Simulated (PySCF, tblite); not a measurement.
Isomers of C2H4FSi (doublet state), one GFN2-xTB conformer each. Single-point energies are computed at B3LYP/pcH-1 (PySCF, gas phase, no added dispersion term), electronic only. GFN2-xTB treats the open shell by occupation alone, and not every SCF solution was tested for stability.

Question: Rank them by B3LYP/pcH-1 energy, lowest first (kcal/mol).
A. `[CH2:1]=[CH:2][SiH:3][F:4]` (doublet state) with C1–C2–Si3–F4 -161°
B. `[CH2:1]=[C:2][SiH2:3][F:4]` (doublet state) with C1–C2–Si3–F4 -123°

Answer: A (0.0), B (10.2).

GFN2-xTB itself gives, in the same order: 0.0, 9.3. Both levels put the same isomer lowest.

Q: What happens when harmonic zero-point energies from GFN2-xTB frequencies are added?

A: 
| SMILES | ZPE (kcal/mol) | electronic (kcal/mol) | with ZPE (kcal/mol) |
| --- | --- | --- | --- |
| C=C[SiH]F | 31.9 | 0.0 | 0.0 |
| C=[C][SiH2]F | 28.9 | 10.2 | 7.1 |

The zero-point energies span 3.0 kcal/mol. The order is unchanged.

Run times: 4 timed runs behind this (inputs of 8 atoms) needed 0.1 to 14 s of wall time each, on one thread of Arm Neoverse V1 or Intel Xeon Platinum 8488C. The hosts were shared with other jobs.
